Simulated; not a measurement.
The platinum ion Pt8+, configuration [Xe] 4f(5/2: 6, 7/2: 7) 5d(3/2: 3, 5/2: 0) (not the ground configuration). Calculated with a radial shooting solver on a logarithmic mesh with Libxc functionals: Dirac Kohn-Sham, relativistic LDA (MacDonald-Vosko exchange, VWN5 correlation), spin-unpolarised, spherical densities, finite nucleus; Fermi nuclear charge, rms radius 5.427 fm.

Normalised radial functions P(r) = r R(r) (large component), r in bohr:

| r | 4f7/2 |
|---|---|
| 0.001475 | 0.0000 |
| 0.00169 | 0.0000 |
| 0.001952 | 0.0000 |
| 0.002236 | 0.0000 |
| 0.002562 | 0.0000 |
| 0.002958 | 0.0000 |
| 0.003389 | 0.0000 |
| 0.003914 | 0.0000 |
| 0.004485 | 0.0000 |
| 0.005138 | 0.0000 |
| 0.005934 | 0.0000 |
| 0.006798 | 0.0000 |
| 0.007788 | 0.0000 |
| 0.008995 | 0.0001 |
| 0.01031 | 0.0001 |
| 0.01181 | 0.0002 |
| 0.01363 | 0.0004 |
| 0.01562 | 0.0006 |
| 0.0179 | 0.0010 |
| 0.02067 | 0.0016 |
| 0.02368 | 0.0026 |
| 0.02713 | 0.0043 |
| 0.03133 | 0.0070 |
| 0.0359 | 0.0111 |
| 0.04113 | 0.0174 |
| 0.0475 | 0.0277 |
| 0.05441 | 0.0423 |
| 0.06284 | 0.0652 |
| 0.072 | 0.0965 |
| 0.08249 | 0.1403 |
| 0.09526 | 0.2041 |
| 0.1091 | 0.2843 |
| 0.125 | 0.3866 |
| 0.1444 | 0.5202 |
| 0.1654 | 0.6686 |
| 0.1895 | 0.8332 |
| 0.2189 | 1.0139 |
| 0.2508 | 1.1760 |
| 0.2873 | 1.3125 |
| 0.3318 | 1.4102 |
| 0.3802 | 1.4447 |
| 0.4356 | 1.4169 |
| 0.503 | 1.3223 |
| 0.5763 | 1.1818 |
| 0.6603 | 1.0067 |
| 0.7625 | 0.8035 |
| 0.8736 | 0.6135 |
| 1.009 | 0.4315 |
| 1.156 | 0.2885 |
| 1.324 | 0.1787 |
| 1.529 | 0.0977 |
| 1.752 | 0.0498 |
| 2.007 | 0.0225 |
| 2.318 | 0.0083 |
| 2.656 | 0.0028 |
| 3.043 | 0.0008 |
| 3.514 | 0.0002 |
| 4.026 | 0.0000 |

4f7/2: eigenvalue -207.16 eV, 0 radial nodes, <r> = 0.504 bohr, 90 % of the charge inside 0.807 bohr.

Run time: the run behind this took 0.17 s (wall time) on one thread (processor not recorded).
